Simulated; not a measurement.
`N[SiH2]C1=CS1` and `CC1=CS1` differ in one atom or group.

PBE0-D4/def2-TZVP geometries, multiplicity 1. Each molecule was computed in one conformer, which needn't be the lowest.

| property | `N[SiH2]C1=CS1` |
| --- | --- |
| size of the dipole moment (PBE/def2-TZVPP) / D | 3.59 |
| LUMO energy (PBE0/def2-TZVPP) / eV | -0.85 |
| HOMO energy (PBE0/def2-TZVPP) / eV | -5.46 |
| HOMO–LUMO gap (PBE/def2-TZVPP) / eV | 2.51 |
| HOMO–LUMO gap (PBE0/def2-TZVPP) / eV | 4.62 |
| HOMO–LUMO gap (B3LYP/def2-TZVPP) / eV | 4.20 |

Task: What does the change do to each property? (Best estimate.)

Result: Computed: 
```
                                      property  `CC1=CS1`  shift
size of the dipole moment (PBE/def2-TZVPP) / D       2.77  -0.82
            LUMO energy (PBE0/def2-TZVPP) / eV      -0.12   0.73
            HOMO energy (PBE0/def2-TZVPP) / eV      -5.31   0.15
           HOMO–LUMO gap (PBE/def2-TZVPP) / eV       3.00   0.49
          HOMO–LUMO gap (PBE0/def2-TZVPP) / eV       5.20   0.58
         HOMO–LUMO gap (B3LYP/def2-TZVPP) / eV       4.75   0.55
```

With PBE0 the HOMO rises by 0.15 eV and the LUMO rises by 0.73 eV, so the gap widens by about 0.58 eV. PBE moves the HOMO by 0.16 eV and ωB97M-V by 0.14 eV. Dipoles are sizes alone; their direction can turn.

B3LYP here is the variant with VWN-RPA as its local correlation; programs differ in this.

Positive LUMOs are unbound, so they and the gaps depend on the basis.

Wall times of runs on species here (8 to 10 atoms): PBE0-D4/def2-TZVPP single point (2 runs), 2.1 to 3.2 s each on 2 to 4 threads; B97M-V/def2-TZVPP single point, 8 s on 2 threads; PBE0-D4/def2-TZVP relaxation (2 runs), 21 to 38 s each on 2 to 4 threads; PBE0-D4/def2-TZVP vibrational analysis, 80 s on 2 threads. They ran on Arm Neoverse V1 or Arm Neoverse V2. The hosts were shared with other jobs. The program was a development build.
